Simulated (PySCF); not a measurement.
C5H10FSSi (doublet state).
SMILES with atom numbers: `[F:1][C@@H:2]1[SiH:3][CH2:4][CH2:5][CH2:6][C@@H:7]1[SH:8]` (hydrogens: H9 on C2; H10 on Si3; H11, H12 on C4; H13, H14 on C5; H15, H16 on C6; H17 on C7; H18 on S8)

Geometry (GFN2-xTB, Å), atoms numbered from 1 in this order:
```
atom  x, y, z in Å
F1     0.9109   -0.1805    2.1261
C2     0.8007    0.7548    1.1085
Si3   -1.0222    1.3752    1.0151
C4    -1.9528   -0.0972    0.2565
C5    -1.1677   -0.6279   -0.9462
C6     0.2515   -1.0534   -0.5769
C7     1.1578    0.1196   -0.2232
S8     2.9032   -0.5094   -0.2538
H9     1.5160    1.5481    1.3599
H10   -1.0494    2.5868    0.1856
H11   -2.0663   -0.9015    0.9863
H12   -2.9571    0.1889   -0.0577
H13   -1.6898   -1.4937   -1.3627
H14   -1.1247    0.1360   -1.7278
H15    0.6956   -1.5867   -1.4213
H16    0.2262   -1.7406    0.2722
H17    1.1024    0.8924   -0.9967
H18    3.4570    0.5953    0.2444
```

The hyperfine couplings belong to this conformer and change with its torsions.

Computed, not measured: UKS B3LYP, pcH-1 on C F H S Si, non-relativistic, mean-field spin-orbit, GIAO in PySCF 2.14.0. Isolated species at its GFN2-xTB geometry (one conformer only). The geometry wasn't refined by DFT: couplings that depend on bond lengths, twists or pyramidal angles can differ widely from those at the functional's own minimum, by a factor of two or more for some ions and for spin on atoms past the first row. The SCF solution wasn't tested for stability.

Give the isotropic g value and a_iso(29Si) at Si3.

g_iso = 2.00311 and a = -496.83 MHz, or -17.721 mT (Mulliken spin population +0.94). 29Si makes up about 4.7 % of the natural element, so this concerns labelled samples or satellites.

For one electron spin and this one nucleus (I = 1/2, g_N = -1.1106), compare first-order, second-order and exact resonance fields at 9.565 GHz.

B0 = hν/(g μB) = 341.168 mT and a/B0 = -0.0519. B(1) = B0 − a·mI, B(2) = B(1) − a²[I(I+1) − mI²]/(2B0); the exact values solve the Breit–Rabi equation, nuclear Zeeman term included.

```csv
mI,first order (mT),second order (mT),exact (mT),exact − first order
−1/2,332.308,332.078,332.072,-0.236
+1/2,350.029,349.799,349.805,-0.224
```

Someone takes the midpoint and the distance of the outer exact lines at face value. What g and a result?

Their midpoint, 340.938 mT, gives an apparent g of 2.00446 (true 2.00311), and their distance over 2I an apparent |a| of 17.733 mT (true 17.721).

Other couplings of abundant isotopes, left aside here: 1 × 1H 54 MHz, 1 × 1H 23 MHz, 1 × 19F 17 MHz, 1 × 1H 3 MHz, 1 × 1H 3 MHz, 1 × 1H 2 MHz, 1 × 1H 2 MHz.

The PySCF run behind this (18 atoms in its input) needed 3.4 min (wall time) on one thread of Arm Neoverse N1, with a peak memory of 1.2 GiB. The host was shared with other jobs, which can slow a run.
